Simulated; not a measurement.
Reaction (silylene formation by 1,1-elimination): `CC1=C([SiH3])[Se]1` → `CC1=C[Se]1` + `[SiH2]`

Computed with an electronic-structure code on PBE0-D4/def2-TZVP structures; ΔE is electronic, products minus reactants. CCSD(T)/CBS is the MP2 limit (def2-TZVPP, def2-QZVPP) plus CCSD(T) − MP2 in def2-TZVPP, frozen cores. This one scheme is used for every species. DFT in def2-TZVPP. B3LYP here is the variant with VWN-RPA as its local correlation; programs differ in this. For Se outer-core shells are correlated without core-valence functions, which leaves a few kJ/mol of doubt a bond. Scalar relativity is left out up to krypton.

`CC1=C([SiH3])[Se]1`:

Z-matrix (Å, degrees):
```
C
C 1 1.461
H 1 1.093 2 109.9
H 1 1.093 2 109.9 3 -118.0
H 1 1.092 2 110.8 3 121.0
C 2 1.279 1 150.3 3 -121.0
Se 2 1.960 1 135.0 3 59.0
Si 6 1.830 2 159.2 1 0.1
H 8 1.483 6 108.7 2 120.2
H 8 1.486 6 109.2 2 -0.1
H 8 1.483 6 108.8 2 -120.4
```

`CC1=C[Se]1`:

```xyz
8

C     0.366    1.053    0.184
C    -0.171   -0.291    0.011
C    -0.207   -1.449   -0.515
Se   -1.663   -1.347    0.819
H    -0.406    1.798   -0.027
H     1.215    1.217   -0.485
H     0.690    1.199    1.218
H     0.177   -2.179   -1.205
```

`[SiH2]`:

Cartesian coordinates in Å:
```
Si -0.644 -0.071 0.294
H 0.013 0.980 -0.595
H 0.631 -0.909 0.301
```

CCSD(T)/CBS gives +2.86 eV.

Question: Another level gave +2.68 eV. Which?
A. HF/def2-TZVPP
B. B3LYP-D4/def2-TZVPP
C. MP2/def2-TZVPP
D. PBE0-D4/def2-TZVPP

Answer: A. HF/def2-TZVPP 2.68, B3LYP-D4 2.83, MP2/def2-TZVPP 3.04, PBE0-D4 2.96 eV.

Largest T1 diagnostic among the species: 0.014.

The D4 term adds +0.15 eV with B3LYP and +0.08 eV with PBE0; it sums over pairs of atoms, weighted by their polarisabilities, and B3LYP, whose exchange is more repulsive, gets the larger term. From PBE to PBE0 (25 % exact exchange), in def2-TZVPP and without D4, ΔE moves by +0.09 eV.

CCSD(T)/CBS has its own doubt, a few kJ/mol and more with outer-core shells, so smaller differences from it don't rank the levels.

Wall-clock times of runs on species here (3 to 11 atoms): CCSD(T)/def2-QZVPP single point, 2.1 s on 2 threads; PBE0-D4/def2-TZVPP single point (3 runs), 0.25 to 3.5 s each on 2 to 4 threads; B3LYP-D4/def2-TZVPP single point (3 runs), 0.3 to 5.5 s each on 2 to 4 threads; PBE0-D4/def2-TZVP relaxation (3 runs), 1.3 to 62 s each on 2 to 4 threads; PBE0-D4/def2-TZVP vibrational analysis (2 runs), 0.9 s to 2.5 min each on 2 threads; CCSD(T)/def2-TZVPP single point (3 runs), 0.35 s to 2.5 min each on 2 to 4 threads. They ran on Arm Neoverse V1 or Intel Xeon Platinum 8488C (where recorded). Some hosts were shared with other jobs. The program was a development build.
